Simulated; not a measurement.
Species: Fm2+. Configuration: [Rn] 5f11.5 7s0.5 (fractional occupations, a model configuration).

Calculated with a radial shooting solver on a logarithmic mesh with Libxc functionals: scalar-relativistic Kohn-Sham, PBEsol, spin-polarised, spherical densities, point nucleus; open shells are filled with parallel spins first (spin-orbit coupling, left out, can overturn this in heavy ions).

Energy parts (Ry):
part                        energy
total                  -69449.6321
kinetic                 85347.2047
electron-nucleus      -179113.8256
Hartree                 25401.9165
exchange-correlation    -1084.9277

Orbitals (lengths in bohr, moments of r in powers of bohr; r(90%) holds 90 % of the orbital's charge):
| orbital | occ. | eigenvalue (Ry) | <r^2> | r(90%) | <r> |
|---|---|---|---|---|---|
| 1s up | 1 | -10507.89 | 0.0002039 | 0.0224 | 0.01196 |
| 1s down | 1 | -10507.89 | 0.0002039 | 0.0224 | 0.01196 |
| 2s up | 1 | -2031.403 | 0.003014 | 0.0788 | 0.05022 |
| 2s down | 1 | -2031.401 | 0.003014 | 0.0788 | 0.05021 |
| 2p up | 3 | -1628.648 | 0.002845 | 0.0789 | 0.04812 |
| 2p down | 3 | -1628.647 | 0.002845 | 0.0789 | 0.04812 |
| 3s up | 1 | -527.0401 | 0.01937 | 0.191 | 0.1299 |
| 3s down | 1 | -527.0139 | 0.01937 | 0.191 | 0.1299 |
| 3p up | 3 | -417.5136 | 0.02162 | 0.204 | 0.1364 |
| 3p down | 3 | -417.4857 | 0.02162 | 0.204 | 0.1364 |
| 3d up | 5 | -335.4609 | 0.01815 | 0.193 | 0.1247 |
| 3d down | 5 | -335.4385 | 0.01815 | 0.193 | 0.1247 |
| 4s up | 1 | -141.4420 | 0.08786 | 0.399 | 0.2791 |
| 4s down | 1 | -141.4241 | 0.08786 | 0.399 | 0.2791 |
| 4p up | 3 | -105.8490 | 0.1055 | 0.439 | 0.3048 |
| 4p down | 3 | -105.8335 | 0.1055 | 0.439 | 0.3048 |
| 4d up | 5 | -74.59856 | 0.1140 | 0.464 | 0.3150 |
| 4d down | 5 | -74.58122 | 0.1140 | 0.464 | 0.3150 |
| 4f up | 7 | -42.98773 | 0.1078 | 0.467 | 0.3047 |
| 4f down | 7 | -42.96164 | 0.1078 | 0.467 | 0.3047 |
| 5s up | 1 | -33.52003 | 0.3581 | 0.797 | 0.5660 |
| 5s down | 1 | -33.44172 | 0.3576 | 0.797 | 0.5656 |
| 5p up | 3 | -22.11548 | 0.4645 | 0.913 | 0.6434 |
| 5p down | 3 | -22.01719 | 0.4638 | 0.913 | 0.6428 |
| 5d up | 5 | -11.41730 | 0.6269 | 1.08 | 0.7430 |
| 5d down | 5 | -11.30500 | 0.6262 | 1.08 | 0.7425 |
| 6s up | 1 | -5.76241 | 1.725 | 1.77 | 1.242 |
| 6s down | 1 | -5.66490 | 1.735 | 1.77 | 1.246 |
| 6p up | 3 | -3.11982 | 2.791 | 2.28 | 1.574 |
| 6p down | 3 | -3.04589 | 2.812 | 2.29 | 1.580 |
| 5f up | 7 | -1.72189 | 1.434 | 1.73 | 1.083 |
| 5f down | 4.5 | -1.61342 | 1.461 | 1.75 | 1.091 |
| 7s up | 0.5 | -1.24459 | 11.00 | 4.49 | 3.140 |
| 7s down | 0 | -1.18822 | 11.00 | 4.49 | 3.141 |

The highest occupied level is 7s up at -16.934 eV. Spin moment in Bohr magnetons: 3. The density falls to 0.001 e/bohr^3 at r = 3.82 bohr.

The calculation behind this took 0.43 s of wall time on one thread (processor not recorded).
